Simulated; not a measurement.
All-electron atom: Cm V in [Rn] 5f6 (the NIST ground configuration). Calculated with a radial shooting solver on a logarithmic mesh with Libxc functionals: Dirac Kohn-Sham, PBE, spin-unpolarised, spherical densities, point nucleus; open shells fill j = l - 1/2 first.

Normalised radial functions P(r) = r R(r) (large component), r in bohr:

r,5d3/2,6p3/2
0.001113,0.0001,0.0018
0.001296,0.0002,0.0024
0.001509,0.0002,0.0032
0.001757,0.0003,0.0042
0.002045,0.0005,0.0054
0.002362,0.0006,0.0070
0.00275,0.0009,0.0092
0.003201,0.0012,0.0119
0.003726,0.0017,0.0154
0.004338,0.0024,0.0199
0.00505,0.0035,0.0255
0.005832,0.0049,0.0321
0.00679,0.0069,0.0407
0.007904,0.0099,0.0511
0.009202,0.0141,0.0635
0.01071,0.0200,0.0780
0.01247,0.0284,0.0946
0.01452,0.0399,0.1127
0.01677,0.0549,0.1306
0.01952,0.0761,0.1489
0.02272,0.1044,0.1645
0.02645,0.1411,0.1746
0.0308,0.1874,0.1757
0.03585,0.2437,0.1638
0.04141,0.3052,0.1371
0.0482,0.3753,0.0905
0.05612,0.4441,0.0254
0.06533,0.5003,-0.0534
0.07605,0.5289,-0.1353
0.08854,0.5119,-0.2042
0.1023,0.4378,-0.2394
0.119,0.2882,-0.2269
0.1386,0.0680,-0.1532
0.1613,-0.1996,-0.0243
0.1878,-0.4682,0.1324
0.2186,-0.6733,0.2706
0.2525,-0.7480,0.3362
0.294,-0.6536,0.2978
0.3422,-0.3725,0.1423
0.3984,0.0532,-0.0926
0.4638,0.5352,-0.3303
0.5399,0.9640,-0.4800
0.6286,1.2430,-0.4722
0.7259,1.3223,-0.3021
0.8451,1.2204,0.0087
0.9838,0.9881,0.3694
1.145,0.7073,0.6844
1.333,0.4477,0.8809
1.552,0.2493,0.9287
1.793,0.1259,0.8488
2.087,0.0526,0.6766
2.429,0.0185,0.4727
2.828,0.0053,0.2885
3.293,0.0012,0.1517
3.833,0.0002,0.0671
4.427,0.0000,0.0258
5.153,0.0000,0.0076
5.999,0.0000,0.0017
6.984,0.0000,0.0003

5d3/2: eigenvalue -166.99 eV, 2 radial nodes at r = 0.144, 0.392 bohr, <r> = 0.788 bohr, 90 % of the charge inside 1.14 bohr. 6p3/2: eigenvalue -59.805 eV, 4 radial nodes at r = 0.0591, 0.165, 0.376, 0.842 bohr, <r> = 1.67 bohr, 90 % of the charge inside 2.37 bohr.

Run time: the calculation behind this took 0.23 s of wall time on one thread (processor not recorded).
